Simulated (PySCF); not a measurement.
How methods differ on the ionisation energy of Am(63+)

Am(63+) [Ar] 3d10 4s2 4p2 [4p1/2^2, M_J = 0] → Am(64+) [Ar] 3d10 4s2 4p1 [4p1/2^1, M_J = 1/2], as a difference of total energies. All numbers are calculated (PySCF 2.14, the two-component X2C-1e Hamiltonian, in an even-tempered Gaussian basis (15 s from 12 bohr⁻², ratio 2.8; 14 p from 15 bohr⁻², ratio 2.8; 8 d from 27 bohr⁻², ratio 2.8; 4 f from 62 bohr⁻², ratio 3)). Correlated levels: [Ne] frozen; the 76 highest virtual spinors dropped. "Screened" scales the spin-orbit matrix elements by Boettger's factors to mimic the two-electron term; Breit and QED terms are absent.

```tsv
method	ionisation energy (eV)
GHF (spin-free)	4369.1
GMP2 (spin-free)	4370.2
GHF (screened spin-orbit)	4629.3
GMP2 (screened spin-orbit)	4630.9
```

Breit and QED terms and the two-electron picture change are absent.

The spin-free rows relax to the high-spin LS determinant and lack the spin-orbit shift.

The labels give the starting determinants; with spin-orbit coupling the two ends relaxed to ⟨J²⟩ = 0.00, ⟨L²⟩ = 1.46, ⟨S²⟩ = 1.46 and ⟨J²⟩ = 0.75, ⟨L²⟩ = 2.16, ⟨S²⟩ = 0.91.

For comparison: 4642 ± 19 eV (theoretical estimate listed by NIST; NIST Atomic Spectra Database, ionization energies).
